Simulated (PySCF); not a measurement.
A species of formula C5H4ClN has this rotational fingerprint, computed with PBE0/pcSseg-1 in PySCF (dipole) on a GFN2-xTB geometry, gas phase:

```
Rotational constants : A = 5960, B = 1658, C = 1297 MHz
Dipole components    : |μa| = 2.83 D, |μb| = 1.81 D, |μc| = 0.00 D
Inertial defect      : 0.00 u·Å²
κ                    : -0.85
```

Problem. Which structure is it? (One computed conformer of each.)
A. `Clc1ccccn1`
B. `[N:1]#[C:2][C:3]#[C:4][CH2:5][CH2:6][Cl:7]` with C4–C5–C6–Cl7 180°

Solution. A. It is Clc1ccccn1, an asymmetric top, point group Cs. The candidates at the same level (rigid rotor, commonest isotopes):

| SMILES | A (MHz) | B (MHz) | C (MHz) | μa (D) | μb (D) | μc (D) | Δ (u·Å²) | point group | rotor |
| --- | --- | --- | --- | --- | --- | --- | --- | --- | --- |
| N#CC#CCCCl | 20077 | 594.9 | 582.0 | 2.97 | 0.61 | 0.00 | -6.37 | Cs | near-prolate asymmetric top |
| Clc1ccccn1 | 5960 | 1658 | 1297 | 2.83 | 1.81 | 0.00 | 0.00 | Cs | asymmetric top |

`N#CC#CCCCl` has A 237 % too high. In the right answer the mirror of this Cs structure is the ab plane, so μc vanishes by symmetry. No structure here is proved a minimum.

Cost: of two timed runs behind this (PBE0/pcSseg-1 NMR shielding; inputs of 11 atoms), the shorter took 14 s of wall time and the longer 17 s, on one thread of Arm Neoverse V1 (where recorded). Some hosts were shared, so the times are rough.
